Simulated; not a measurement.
Values are calculated unless marked as measured or tabulated.
Os24+, 52 electrons, occupied as [Kr] 4d10 4f5 5d1 (not the ground configuration).

Level of theory: scalar-relativistic Kohn-Sham, r2SCAN, spin-unpolarised, spherical densities, finite nucleus; meta-GGA in the generalised Kohn-Sham scheme; Fermi nuclear charge, rms radius 5.4126 fm (a radial shooting solver on a logarithmic mesh with Libxc functionals).

Energy parts (Ry):
total: -33989.3554
kinetic: 37715.7741
electron-nucleus: -81326.0807
Hartree: 10238.4102
exchange-correlation: -617.4589

Orbitals (lengths in bohr, moments of r in powers of bohr):
orbital  occ.  eigenvalue (Ry)      <r>       <r^4>
1s          2        -5489.562  0.01774   5.129e-07
2s          2        -1003.548  0.07490  0.00007638
2p          6        -880.8047  0.06730  0.00006079
3s          2        -276.6663   0.1934    0.002749
3p          6        -240.4422   0.1939    0.002975
3d         10        -199.9798   0.1758    0.002289
4s          2        -98.70005   0.4170     0.05410
4p          6        -86.21219   0.4370     0.06711
4d         10        -70.81122   0.4497     0.08056
4f          5        -54.02977   0.4427     0.08569
5s          0        -47.25780   0.7958      0.6699
5p          0        -42.53669   0.8459      0.8628
5d          1        -36.50013   0.9072       1.172
5f          0        -30.14127   0.9716       1.623
6d          0        -22.93353    1.473       7.916

The highest occupied level is 5d at -496.61 eV. The configuration is held as typed, so some empty levels lie below it. Summed over all electrons, <r^2> = 6.814 bohr^2, which gives a Langevin (diamagnetic) susceptibility term of -5.4 x 10^-6 cm^3/mol. The electron density at the nucleus is 1.787e+06 e/bohr^3 (large components only).

Time and hardware: the run behind this took 0.12 s of wall time on one thread (processor not recorded).
